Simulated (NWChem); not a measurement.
|  | SMILES | formula | geometry optimised at |
|---|---|---|---|
| A | [F][In]([F])[N]=C=O | CF2InNO | PBE0/def2-SVP |
| B | [O]([Cd][Cl])C | CH3CdClO | PBE-D3(BJ)/def2-SVP |
| C | [CH3][Sc]([OH])[OH] | CH5O2Sc | PBE0/def2-SVP |
| D | [OH][Cd][GeH3] | CdGeH4O | PBE0/def2-SVP |

Task: Rank by dipole moment, lowest first, as NWChem gives it at PBE/def2-SVP; def2 core potentials past Kr. Flexible species stand in one conformer each, which need not be the lowest.

Result: A (0.20 D), D (1.36 D), B (1.62 D), C (2.81 D)
